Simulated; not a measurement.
`CC[N](C)[GaH][Cl]` + `C[SeH]` → `C[Se][GaH][Cl]` + `CCNC`  (ligand exchange at a Ga–N bond)

Computed with an electronic-structure code on PBE0-D4/def2-TZVP structures; ΔE is electronic, products minus reactants. CCSD(T)/CBS adds triple-zeta CCSD(T) − MP2 to the extrapolated MP2 energy (def2 sets, frozen cores). For Ga, Se outer-core shells are correlated without core-valence functions, which leaves a few kJ/mol of doubt a bond. Scalar relativity is left out up to krypton. Each species was taken in one conformer, which may not be the lowest.

```csv
species,CCSD(T)/CBS(def2) energy (Eh)
`CC[N](C)[GaH][Cl]`,-2558.06198
`C[SeH]`,-2441.15625
`C[Se][GaH][Cl]`,-4824.97287
`CCNC`,-174.26710
```

Problem. Work out ΔE.

Solution. ΔE = (-4824.97287) + (-174.26710) − (-2558.06198) − (-2441.15625) = -0.02174 Eh = -57.1 kJ/mol.

Largest T1 diagnostic among the species: 0.013.

In def2-TZVPP, CCSD(T) changes the Hartree–Fock value by +21.6 kJ/mol (the triples alone add +2.2 kJ/mol) and MP2 changes it by +21.2 kJ/mol. From PBE to PBE0 (25 % exact exchange), in def2-TZVPP and without D4, ΔE moves by −3.1 kJ/mol.

Wall-clock times of runs on species here: PBE0-D4/def2-TZVP vibrational analysis (3 runs), 43 s to 2.1 min each. They ran on 2 to 4 threads of AMD EPYC 7R13 (where recorded), plus one NVIDIA H100 GPU for one of the runs. Some shared hosts and GPUs; development build.
